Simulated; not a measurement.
`BNCC` + `CN[SiH3]` → `BN(C)[SiH3]` + `CCN` at 700 K and 1 bar (ligand exchange at a B–N bond).

Calculated with an electronic-structure code (gas phase, PBE0-D4/def2-TZVP geometries, no zero-point term in ΔE). CCSD(T)/CBS is the MP2 limit (def2-TZVPP, def2-QZVPP) plus CCSD(T) − MP2 in def2-TZVPP, frozen cores. Each species was taken in one conformer, which may not be the lowest.

```json
{"species": "`BNCC`", "CCSD(T)/CBS energy (Eh)": "-160.44809", "H − E (kJ/mol)": "345.2", "S (J/(mol·K))": "405.2"}
{"species": "`CN[SiH3]`", "CCSD(T)/CBS energy (Eh)": "-386.04948", "H − E (kJ/mol)": "271.2", "S (J/(mol·K))": "396.1"}
{"species": "`BN(C)[SiH3]`", "CCSD(T)/CBS energy (Eh)": "-411.47782", "H − E (kJ/mol)": "317.6", "S (J/(mol·K))": "440.1"}
{"species": "`CCN`", "CCSD(T)/CBS energy (Eh)": "-135.01652", "H − E (kJ/mol)": "298.7", "S (J/(mol·K))": "354.6"}
```

H − E and S are ideal-gas, rigid-rotor, harmonic terms from PBE0-D4/def2-TZVP, for one conformer and one mirror image of each species. 1 Eh = 2625.50 kJ/mol, R = 8.31446 J/(mol·K).

Task: By hand: ΔE, ΔH, ΔS and ΔG.

Result: ΔE = (-411.47782) + (-135.01652) − (-160.44809) − (-386.04948) = 0.00323 Eh = 8.5 kJ/mol. Δ(H − E) = 317.6 + 298.7 − 345.2 − 271.2 = -0.1, so ΔH = 8.4 kJ/mol. ΔS = 440.1 + 354.6 − 405.2 − 396.1 = -6.6 J/(mol·K). ΔG = 8.4 − 700 × (-6.6)/1000 = 13.0 kJ/mol.

Task: By hand: the equilibrium constant, and the temperature at which ΔG would vanish if ΔH and ΔS stayed fixed.

Result: log₁₀ K = −ΔG/(RT ln 10) = -1.0. ΔH and −TΔS have one sign here, so there is no such temperature.

TΔS isn't small against ΔH here. A doubt of 5 kJ/mol in ΔE shifts log₁₀ K by 0.4 here. Other conformers and mirror images would add mixing entropy, several J/(mol·K) or more a flexible species. These are equilibria of isolated gas molecules and say nothing of rates. Largest T1 diagnostic: 0.012 (customary marks: 0.02 for closed shells, 0.045 for open ones).

ΔS is within the doubt of such terms, so its sign, and with it that verdict, could turn.

Wall-clock times of runs on species here (10 to 12 atoms): PBE0-D4/def2-TZVPP single point (4 runs), 1.2 to 5.5 s each; PBE0-D4/def2-TZVP relaxation (4 runs), 7.5 to 52 s each; MP2/def2-QZVPP single point (4 runs), 8.5 to 41 s each; CCSD(T)/def2-TZVPP single point (4 runs), 19 s to 11 min each; PBE0-D4/def2-TZVP vibrational analysis (4 runs), 47 s to 3.8 min each. They ran on 2 threads (processor not recorded). The program was a development build.
